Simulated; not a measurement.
Reactions of `[AlH2][SiH2][O][AlH][SiH3]`.

Isolated molecules relaxed with PBE0-D4/def2-TZVP; ΔE leaves out vibrations. CCSD(T)/CBS is the MP2 limit (def2-TZVPP, def2-QZVPP) plus CCSD(T) − MP2 in def2-TZVPP, frozen cores. This one scheme is used for every species, atoms too. Functionals use def2-TZVPP. B3LYP here is the variant with VWN-RPA as its local correlation; programs differ in this. Open shells (•) are unrestricted, without spin–orbit coupling. Spin–orbit coupling would lower the free atoms: a little for Al, O, Si. def2 core potentials past Kr. Bonds to Se, Sn are less sure, by a few kJ/mol each and by 10 to 20 or more in all where they break to atoms, as the def2 sets lack core-valence functions. Scalar relativity is left out up to krypton. One conformer a species, not always the lowest. Close contacts that the SMILES don't draw, and that count in the energies: H···Al 1.82 Å in `[AlH2][SiH2][O][AlH][SiH3]`; Al···F 1.99 Å in `F[CH](F)[AlH][SiH3]`; O···B 1.68 Å in `BCO`.

| reaction | B3LYP-D4 (eV) | ωB97X-V (eV) | MP2/CBS(def2) (eV) | PBE0-D4 (eV) |
| --- | --- | --- | --- | --- |
| `[AlH2][SiH2][O][AlH][SiH3]` + PH₃ → `[SiH3][AlH][PH2]` + `O[SiH2][AlH2]` | 1.62 | 1.67 | 1.73 | 1.72 |
| `[AlH2][SiH2][O][AlH][SiH3]` + CH₃OH → `CO[SiH2][AlH2]` + `[OH][AlH][SiH3]` | 0.59 | 0.67 | 0.73 | 0.89 |
| `[AlH2][SiH2][O][AlH][SiH3]` → 2 Al• + 8 H• + O• + 2 Si• | 39.80 | 40.43 | 40.19 | 39.48 |
| `[AlH2][SiH2][O][AlH][SiH3]` + `FCF` → `F[CH](F)[AlH][SiH3]` + `O[SiH2][AlH2]` | 2.46 | 2.51 | 2.66 | 2.72 |
| `[AlH2][SiH2][O][AlH][SiH3]` + H₂ → `[AlH2][O][SiH2][AlH2]` + SiH₄ | 0.25 | 0.34 | 0.42 | 0.66 |
| `[AlH2][SiH2][O][AlH][SiH3]` + `N=CO` → `N=C[O][AlH2]` + `[SiH3][O][AlH][SiH3]` | -0.97 | -0.83 | -0.91 | -0.46 |
| `[AlH2][SiH2][O][AlH][SiH3]` + `BCO` → `BCO[SiH3]` + `[AlH2][O][SiH2][AlH2]` | -0.47 | -0.30 | -0.30 | 0.11 |
| `[AlH2][SiH2][O][AlH][SiH3]` + `[SiH3][SeH]` → `[AlH2][Se][SiH3]` + `[SiH3][O][AlH][SiH3]` | -1.04 | -0.94 | -1.09 | -0.70 |
| `[AlH2][SiH2][O][AlH][SiH3]` + PH₃ → `[AlH2][SiH2]P` + `[OH][AlH][SiH3]` | 1.20 | 1.27 | 1.30 | 1.33 |
| `[AlH2][SiH2][O][AlH][SiH3]` + `[OH][Sn][Cl]` → `[SiH3][O][Sn][Cl]` + `[AlH2][O][SiH2][AlH2]` | -0.70 | -0.57 | -0.63 | -0.19 |

Give the CCSD(T)/CBS values in the same order. (An estimate is asked.)

The calculation gave: 1.69, 0.72, 40.24, 2.58, 0.41, -0.84, -0.26, -0.98, 1.28, -0.54 eV.

Largest T1 diagnostic: 0.018, for Al•.

Wall-clock times of runs on species here (2 to 13 atoms): PBE0-D4/def2-TZVPP single point (22 runs), 0.05 to 7 s each; B3LYP-D4/def2-TZVPP single point (22 runs), 0.1 to 11 s each; CCSD(T)/def2-QZVPP single point (7 runs), 0.15 s to 9.2 min each; MP2/def2-QZVPP single point (15 runs), 7.5 to 42 s each; CCSD(T)/def2-TZVPP single point (22 runs), 0.1 s to 15 min each; PBE0-D4/def2-TZVP vibrational analysis (20 runs), 0.15 s to 5 min each. They ran on 2 to 4 threads of various AMD EPYC, Arm Neoverse and Intel Xeon processors (where recorded). Some hosts were shared, so the times are rough. The program was a development build.
